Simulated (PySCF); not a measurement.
# NQR parameters of SMILES B[BH][SbH2], B2H5Sb

Geometry (Å), atoms numbered from 1 in this order:
```xyz
8

B     1.0807    0.3421    0.4202
B     0.4458   -1.0797    0.0250
Sb   -1.6587   -0.2086   -0.1955
H     1.5450    1.0626   -0.4367
H     1.0129    0.7796    1.5499
H     0.6219   -2.2453   -0.2005
H    -1.4300   -0.1146   -1.8936
H    -1.0739    1.3985    0.0381
```

Level of theory for the field gradients with picture change: PBE0/pcJ-1 (dyall-v2z on Sb), 2c X2C, spin–orbit coupling included (SNSO), isolated molecule, Gaussian nuclear model, PBE0-D3(BJ)/def2-SVP geometry (PySCF integrals, density fitting).

Quadrupole moments (barn): 121Sb -0.543, 11B 0.04059.

**Question.** Give Vzz, the asymmetry η and eQq/h.

**Answer.** 
| nucleus | atoms | Vzz (au) | η | eQq/h (MHz) |
| --- | --- | --- | --- | --- |
| 121Sb | Sb3 | -2.554 | 0.96 | 325.8 |
| 11B | B1 | 0.510 | 0.16 | 4.86 |
| 11B | B2 | 0.546 | 0.59 | 5.21 |

**Question.** What do the heavy atoms' gradients become without picture change, and without relativity?

**Answer.** 
```tsv
atoms	with picture change	without	non-relativistic
Sb3	-2.554	-2.748	-2.499
```

Vzz in au. Without picture change the untransformed operator acts on decoupled orbitals, whose amplitude near the nucleus is too large.

Time and hardware: of two timed runs behind this (PBE0/pcJ-1 Sb:dyall-v2z NMR shielding; inputs of 8 atoms), the shorter took 28 s of wall time and the longer 1.7 min, on one thread of Arm Neoverse V2. The hosts were shared with other jobs.
